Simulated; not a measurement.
C₂₀H₄F₈MnN₅⁻, that is MnN octafluoroporphyrin with one electron more. Charge -1, multiplicity 2. Geometry PBE-D4/def2-SVP, that of the neutral singlet; atoms count from 1.

```xyz
38

F    -4.769    1.110    2.416
C    -3.758    1.279    1.570
C    -3.581    2.241    0.609
F    -4.377    3.253    0.275
C    -2.319    1.958   -0.035
C    -1.804    2.726   -1.072
C    -0.606    2.432   -1.711
N     0.241    1.382   -1.419
C     1.294    1.492   -2.304
C     2.395    0.648   -2.384
C     2.562   -0.459   -1.561
N     1.705   -0.872   -0.561
C     2.278   -2.006   -0.021
C     1.767   -2.770    1.021
C     0.564   -2.481    1.655
N    -0.274   -1.421    1.375
C    -1.334   -1.539    2.250
C    -2.430   -0.689    2.336
C    -2.602    0.413    1.507
N    -1.738    0.834    0.516
C    -1.170   -2.706    3.087
F    -2.044   -3.087    4.013
C     0.013   -3.293    2.716
F     0.591   -4.394    3.188
C     3.511   -2.323   -0.705
F     4.274   -3.373   -0.414
C     3.688   -1.360   -1.664
F     4.669   -1.226   -2.552
C     1.100    2.624   -3.182
F     1.943    2.969   -4.150
C    -0.084    3.210   -2.812
F    -0.694    4.274   -3.327
H    -2.378    3.599   -1.412
H     3.162    0.858   -3.141
H     2.333   -3.652    1.350
H    -3.204   -0.906    3.085
Mn    0.174    0.202    0.235
N     0.903    1.052    1.222
```

Single mean-field runs in def2-SVP are fitted with def2-universal-jkfit.

Estimate the Mulliken populations of the heavy atoms from the PBE0/def2-SVP orbitals of the program.


```
atom  charge (e)  spin (α − β)  d electrons
  F1       -0.20          0.00            –
  C2        0.18         -0.06            –
  C3        0.17          0.11            –
  F4       -0.21          0.01            –
  C5        0.10         -0.08            –
  C6       -0.13          0.31            –
  C7        0.10         -0.08            –
  N8       -0.39          0.04            –
  C9        0.07          0.14            –
 C10       -0.07         -0.10            –
 C11        0.07          0.14            –
 N12       -0.39          0.04            –
 C13        0.10         -0.08            –
 C14       -0.13          0.31            –
 C15        0.10         -0.08            –
 N16       -0.39          0.04            –
 C17        0.07          0.14            –
 C18       -0.07         -0.10            –
 C19        0.07          0.14            –
 N20       -0.39          0.04            –
 C21        0.18         -0.06            –
 F22       -0.20          0.00            –
 C23        0.17          0.11            –
 F24       -0.21          0.01            –
 C25        0.17          0.11            –
 F26       -0.21          0.01            –
 C27        0.18         -0.06            –
 F28       -0.20          0.00            –
 C29        0.18         -0.06            –
 F30       -0.20          0.00            –
 C31        0.17          0.11            –
 F32       -0.21          0.01            –
Mn37        0.71         -0.15         5.37
 N38       -0.20          0.14            –
```
Mulliken values depend strongly on the basis.

Where does the spin sit?

Summed by element: F 0.01, C 0.86, N 0.30, H -0.02, Mn -0.15, of 1 unpaired in all. Largest on single atoms: C14 0.31, C6 0.31, Mn37 -0.15.

And the Mayer bond orders between heavy atoms (over 0.3, the first 40 of 41)?

N8–Mn37 0.58 (2.03 Å); N12–Mn37 0.58 (2.03 Å); N16–Mn37 0.58 (2.03 Å); N20–Mn37 0.58 (2.03 Å); Mn37–N38 2.89 (1.49 Å); F1–C2 1.11 (1.33 Å); C2–C3 1.43 (1.37 Å); C2–C19 1.13 (1.45 Å); C3–F4 1.11 (1.33 Å); C3–C5 1.12 (1.45 Å); C5–C6 1.30 (1.39 Å); C5–N20 1.25 (1.38 Å); C6–C7 1.30 (1.39 Å); C7–N8 1.25 (1.38 Å); C7–C31 1.12 (1.45 Å); N8–C9 1.18 (1.38 Å); C9–C10 1.34 (1.39 Å); C9–C29 1.13 (1.45 Å); C10–C11 1.34 (1.39 Å); C11–N12 1.18 (1.38 Å); C11–C27 1.13 (1.45 Å); N12–C13 1.25 (1.38 Å); C13–C14 1.30 (1.39 Å); C13–C25 1.12 (1.45 Å); C14–C15 1.30 (1.39 Å); C15–N16 1.25 (1.38 Å); C15–C23 1.12 (1.45 Å); N16–C17 1.18 (1.38 Å); C17–C18 1.34 (1.39 Å); C17–C21 1.13 (1.45 Å); C18–C19 1.34 (1.39 Å); C19–N20 1.18 (1.38 Å); C21–F22 1.11 (1.33 Å); C21–C23 1.43 (1.37 Å); C23–F24 1.11 (1.33 Å); C25–F26 1.11 (1.33 Å); C25–C27 1.43 (1.37 Å); C27–F28 1.11 (1.33 Å); C29–F30 1.11 (1.33 Å); C29–C31 1.43 (1.37 Å).
